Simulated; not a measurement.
Values are calculated unless marked as measured or tabulated.
Q: Level of theory: scalar-relativistic Kohn-Sham, LDA (Slater exchange, Perdew-Wang correlation), spin-polarised, spherical densities, finite nucleus; open shells are filled with parallel spins first (spin-orbit coupling, left out, can overturn this in heavy ions); Fermi nuclear charge, rms radius of each element as measured or else 0.836 A^(1/3) + 0.57 fm (a radial shooting solver on a logarithmic mesh with Libxc functionals). Response by self-consistent Sternheimer equations with the Hartree and adiabatic LDA kernel, the relativistic mass of each level held fixed and spin-orbit coupling left out. For heavy and open-shell atoms this level of theory can miss by tens of per cent. Rank Tb+, Mg+, Rh, Lu3+, No, Si, Ba+, Ni, Sb (NIST ground configurations) by static dipole polarisability, largest first.

A: Ba+ 110.6, No 101.3, Tb+ 65.80, Rh 51.34, Sb 47.31, Ni 43.91, Si 41.93, Mg+ 30.35, Lu3+ 4.515 bohr^3.

Cost: 9 timed runs behind this took 0.39 to 2.6 s of wall time each (median 1.5 s), on one thread (processor not recorded).
